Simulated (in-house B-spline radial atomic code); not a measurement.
RPA and G0W0 for the protactinium ion Pa⁸⁺, [Xe] 4f14 5d10 6s2 6p3, highest spin, as one setting changes: the share of exact exchange in the PBE hybrid start. A dash marks a level of low quasi-particle weight. Computed with a B-spline radial code for spherical atoms: all electrons, scalar-relativistic (spin-free one-electron X2C), finite nucleus, each spin shell either full or empty, empty states to l = 9 with an (l + 1/2)⁻⁴ tail; G0W0 by contour deformation at full frequency.

Without the two-electron picture change, the correlation of inner shells comes somewhat too large for so heavy an element.

Spin-orbit coupling, left out, splits p levels strongly here.

| share of exact exchange in the PBE hybrid start | mean-field level (eV) | G0W0 level (eV) | RPA correlation (Eh) |
| --- | --- | --- | --- |
| 0 | -111.22 | 6p up -118.46 | -7.7028 |
| 0.1 | -112.00 | 6p up -118.55 | -7.6567 |
| 0.2 | -112.77 | 6p up -118.61 | -7.6117 |
| 0.3 | -113.54 | 6p up -118.65 | -7.5678 |
| 0.4 | ? | ? | ? |
| 0.5 | -115.09 | 6p up -118.71 | -7.4828 |
| 0.6 | -115.87 | 6p up -118.73 | -7.4417 |
| 0.7 | ? | ? | ? |
| 0.8 | -117.42 | 6p up -118.76 | -7.3618 |
| 0.9 | -118.19 | 6p up -118.77 | -7.323 |
| 1 | -118.97 | 6p up -118.78 | -7.2849 |

Problem. What belongs in the row for 0.4?

Solution. mean-field level (eV): -114.32; G0W0 level (eV): 6p up -118.68; RPA correlation (Eh): -7.5248.

Problem. What belongs in the row for 0.7?

Solution. mean-field level (eV): -116.64; G0W0 level (eV): 6p up -118.74; RPA correlation (Eh): -7.4014.

Problem. At what share of exact exchange does G0W0 leave the highest level unchanged?

Solution. Near 0.98, where the shift changes sign (-0.574 eV at 0.9, +0.191 eV at 1).

Timing: 5 timed runs behind this took 13 to 14 s of wall time each (median 13 s), on one thread (processor not recorded).
